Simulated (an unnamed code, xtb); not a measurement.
**Ranking isomers of C5H9ClO**

9 gas-phase structures of C5H9ClO, from a drawn sample of its isomers (lower ones may exist). Each was relaxed with GFN2-xTB; where two conformers were screened, the lower at r2SCAN-D4/def2-SVP is listed:

A. `O=CCCCCCl`, a singlet
B. `CC(C)(C)C(=O)Cl`, a singlet
C. `C[C@@H]1OC[C@@]1(C)Cl`, a singlet
D. `CC(=O)C[C@H](C)Cl`, a singlet
E. `C[C@H](Cl)CCC=O`, a singlet
F. `CO/C=C\[C@H](C)Cl`, a singlet
G. `CCCCC(=O)Cl`, a singlet
H. `CC/C=C(/Cl)CO`, a singlet
I. `CO[C@@]1(C)C[C@@H]1Cl`, a singlet

Question: Make a reasoned guess at their ranking by r2SCAN-D4/def2-SVP single-point energy.

Answer: Calculated order at r2SCAN-D4/def2-SVP: B (0.000), G (0.105), D (0.345), E (0.594), A (0.835), H (1.394), C (1.418), F (1.523), I (1.826) eV. Less than 1 kcal/mol parts H and C, so the order within that pair means little.

Energies above the lowest of each column, in eV; the last columns are at B3LYP/def2-SVP geometries and were run for some of them only (a dash: not run or not comparable):

```
structure  GFN2-xTB  HF/STO-3G  r2SCAN-D4/def2-SVP  B3LYP/def2-SVP  CCSD(T)/def2-SVP + ΔMP2/def2-TZVPP
        B     0.000      0.006               0.000           0.019                               0.000
        G     0.135      0.000               0.105           0.000                               0.141
        D     0.356      0.224               0.345           0.237                               0.262
        E     0.676      0.478               0.594           0.464                               0.481
        A     0.849      0.599               0.835           0.663                                   –
        H     1.043      1.402               1.394               –                                   –
        C     0.628      0.108               1.418               –                                   –
        F     1.022      1.144               1.523               –                                   –
        I     1.031      1.126               1.826               –                                   –
```

CCSD(T)/def2-SVP + ΔMP2/def2-TZVPP puts B lowest of those it was run on; B3LYP/def2-SVP picks G. Some further structures that were screened fall inside this span and aren't listed. Flexible structures stand in one conformer each, not always the lowest. Frequencies (GFN2-xTB) were run for B, D, E, G alone. ΔMP2 is the change of the MP2 energy from the smaller to the larger basis.

Over these structures GFN2-xTB departs from r2SCAN-D4/def2-SVP by 0.314 eV on average once a common shift is removed. The r2SCAN-D4/def2-SVP energy: about 2 s on a shared host (unnamed code, xtb 6.7.1).

Hardware for the timed runs behind this: 4 threads of Arm Neoverse V2. The machines were shared, and the unnamed code was a development build.
